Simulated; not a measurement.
Zn4+, 26 electrons, occupied as [Ar] 3d8. Method: Dirac Kohn-Sham, PBEsol, spin-unpolarised, spherical densities, finite nucleus; open shells fill j = l - 1/2 first; Fermi nuclear charge, rms radius 3.9283 fm; computed with a radial shooting solver on a logarithmic mesh with Libxc functionals.

Normalised radial functions P(r) = r R(r) (large component), r in bohr:

| r | 3s1/2 | 3p1/2 |
|---|---|---|
| 0.004858 | 0.1732 | 0.0090 |
| 0.006127 | 0.2086 | 0.0134 |
| 0.007788 | 0.2498 | 0.0203 |
| 0.009822 | 0.2931 | 0.0303 |
| 0.01249 | 0.3387 | 0.0457 |
| 0.01575 | 0.3794 | 0.0675 |
| 0.02002 | 0.4109 | 0.1002 |
| 0.02545 | 0.4212 | 0.1466 |
| 0.03209 | 0.3983 | 0.2079 |
| 0.0408 | 0.3258 | 0.2907 |
| 0.05145 | 0.1965 | 0.3890 |
| 0.06541 | -0.0025 | 0.5029 |
| 0.08249 | -0.2441 | 0.6083 |
| 0.1049 | -0.5024 | 0.6819 |
| 0.1322 | -0.6886 | 0.6766 |
| 0.1681 | -0.7205 | 0.5441 |
| 0.212 | -0.5199 | 0.2629 |
| 0.2695 | -0.0631 | -0.1722 |
| 0.3399 | 0.5212 | -0.6548 |
| 0.4321 | 1.0709 | -1.0809 |
| 0.5449 | 1.3478 | -1.2885 |
| 0.6927 | 1.2814 | -1.2304 |
| 0.8736 | 0.9614 | -0.9652 |
| 1.111 | 0.5579 | -0.6092 |
| 1.401 | 0.2529 | -0.3115 |
| 1.78 | 0.0807 | -0.1179 |
| 2.245 | 0.0183 | -0.0332 |
| 2.854 | 0.0024 | -0.0058 |

3s1/2: eigenvalue -194.34 eV, 2 radial nodes at r = 0.0652, 0.277 bohr, <r> = 0.673 bohr, 90 % of the charge inside 1.00 bohr. 3p1/2: eigenvalue -150.39 eV, 1 radial node at r = 0.247 bohr, <r> = 0.691 bohr, 90 % of the charge inside 1.06 bohr.

Cost: the run behind this took 0.11 s of wall time on one thread of Intel Xeon Platinum 8259CL. The host was shared with other jobs.
